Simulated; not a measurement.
Ionisation ladder of dubnium, from Db I to Db XIV. Each ion is in the ground configuration listed by NIST, and IE = E(next ion) - E(this ion). Method: non-relativistic Kohn-Sham, PBE, spin-polarised, spherical densities, point nucleus; open shells are filled with parallel spins first (spin-orbit coupling, left out, can overturn this in heavy ions); relativity is left out, which matters for an element this heavy; computed with a radial shooting solver on a logarithmic mesh with Libxc functionals.

| species | configuration | IE, Delta-SCF (eV) | -e(HOMO) (eV) | HOMO | IE, NIST (eV) | kind | error (eV) |
|---|---|---|---|---|---|---|---|
| Db I | [Rn] 5f14 6d3 7s2 | 9.952 | 3.749 | 7s down | 6.8 | theory | +3.152 |
| Db II | [Rn] 5f14 6d2 7s2 | 12.928 | 10.226 | 7s down | 14 | theory | -1.072 |
| Db III | [Rn] 5f14 6d2 7s1 | 20.326 | 17.221 | 7s up | 23 | theory | -2.774 |
| Db IV | [Rn] 5f14 6d2 | 34.703 | 29.368 | 6d up | 33 | theory | +1.703 |
| Db V | [Rn] 5f14 6d1 | 45.800 | 40.151 | 6d up | 43 | theory | +2.800 |
| Db VI | [Rn] 5f14 | 99.681 | 83.012 | 6p | 86 | theory | +13.681 |
| Db VII | [Rn] 5f13 | 121.25 | 99.636 | 6p down | 99 | theory | +22.3 |
| Db VIII | [Rn] 5f12 | 143.70 | 116.93 | 6p down | 126 | theory | +17.7 |
| Db IX | [Rn] 5f11 | 166.98 | 134.86 | 6p down | 145 | theory | +21.9 |
| Db X | [Rn] 5f10 | 191.03 | 153.38 | 6p down | 172 | theory | +19.0 |
| Db XI | [Rn] 5f9 | 215.80 | 172.45 | 6p down | 196 | theory | +19.8 |
| Db XII | [Rn] 5f8 | 241.24 | 192.07 | 6p down | 221 | theory | +20.3 |
| Db XIII | [Rn] 5f7 | 274.00 | 212.19 | 6p down | 254 | theory | +20.0 |
| Db XIV | [Rn] 5f6 | 301.19 | 233.22 | 6p down | 274 | theory | +27.2 |

Reference values: NIST Atomic Spectra Database (exp. = measured, semi-emp. = semi-empirical, theory = theoretical value adopted there). Errors are taken from the NIST values before rounding. The ionisation energy per charge of the ion left behind rises most, in proportion, at Db VI ([Rn] 5f14), from 9.160 to 16.613 eV. Relativity is left out here, which matters for elements this heavy. Open shells are spherical and high-spin; term and fine-structure splittings are not resolved.

Timing: 15 timed runs behind this needed 0.23 to 0.29 s of wall time each (median 0.24 s), on one thread (processor not recorded).
